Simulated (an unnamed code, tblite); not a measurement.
Cost and result up the ladder for `O=Cc1ccc(C(=O)c2ccccc2)cc1` (26 atoms). Charge 0, multiplicity 1. Geometry: r2SCAN-D4/def2-SVP.

| atom | x (Å) | y (Å) | z (Å) |
| --- | --- | --- | --- |
| O1 | -1.3401 | 3.9570 | 3.5052 |
| C2 | -0.2140 | 3.6337 | 3.1997 |
| C3 | 0.1156 | 2.6483 | 2.1424 |
| C4 | -0.9153 | 2.0211 | 1.4233 |
| C5 | -0.6071 | 1.0871 | 0.4388 |
| C6 | 0.7373 | 0.7791 | 0.1497 |
| C7 | 1.1371 | -0.1535 | -0.9584 |
| O8 | 2.1816 | 0.0414 | -1.5610 |
| C9 | 0.2555 | -1.3068 | -1.3175 |
| C10 | -0.5905 | -1.9400 | -0.3894 |
| C11 | -1.3321 | -3.0620 | -0.7667 |
| C12 | -1.2461 | -3.5511 | -2.0737 |
| C13 | -0.3992 | -2.9305 | -3.0010 |
| C14 | 0.3578 | -1.8245 | -2.6214 |
| C15 | 1.7659 | 1.4333 | 0.8498 |
| C16 | 1.4566 | 2.3499 | 1.8501 |
| H17 | 0.6813 | 4.0760 | 3.7159 |
| H18 | -1.9494 | 2.2892 | 1.6582 |
| H19 | -1.4081 | 0.6104 | -0.1326 |
| H20 | -0.6460 | -1.5734 | 0.6393 |
| H21 | -1.9768 | -3.5588 | -0.0361 |
| H22 | -1.8349 | -4.4241 | -2.3701 |
| H23 | -0.3273 | -3.3187 | -4.0212 |
| H24 | 1.0435 | -1.3366 | -3.3193 |
| H25 | 2.8012 | 1.2034 | 0.5849 |
| H26 | 2.2537 | 2.8502 | 2.4111 |

The unnamed code on 4 threads of Arm Neoverse V1 on a shared host. Times are rough, summed over both states, and most runs start from the orbitals of an earlier one. PBE0-D4/def2-SVP serves as the yardstick here, not as an exact answer. The other state is a triplet.

The xTB rows come from tblite. HOMO above LUMO, or a gap near zero within one spin, warns that the state may not be the lowest or that an electron is smeared out.

xTB has no spin-polarisation term.

```csv
level,functions,wall time
GFN2-xTB,74,-
GFN1-xTB,84,-
PBE-D4/def2-SVP,274,21 s
PBE0-D4/def2-SVP,274,40 s
```

Q: Estimate what each level gives for the vertical triplet (eV).

A: 
| level | vertical triplet (eV) | difference from PBE0-D4/def2-SVP (eV) | remarks |
| --- | --- | --- | --- |
| GFN2-xTB | 2.46 | -0.59 | – |
| GFN1-xTB | 2.79 | -0.26 | – |
| PBE-D4/def2-SVP | 2.55 | -0.51 | gap within one spin near zero (triplet) |
| PBE0-D4/def2-SVP | 3.06 | 0.00 | – |
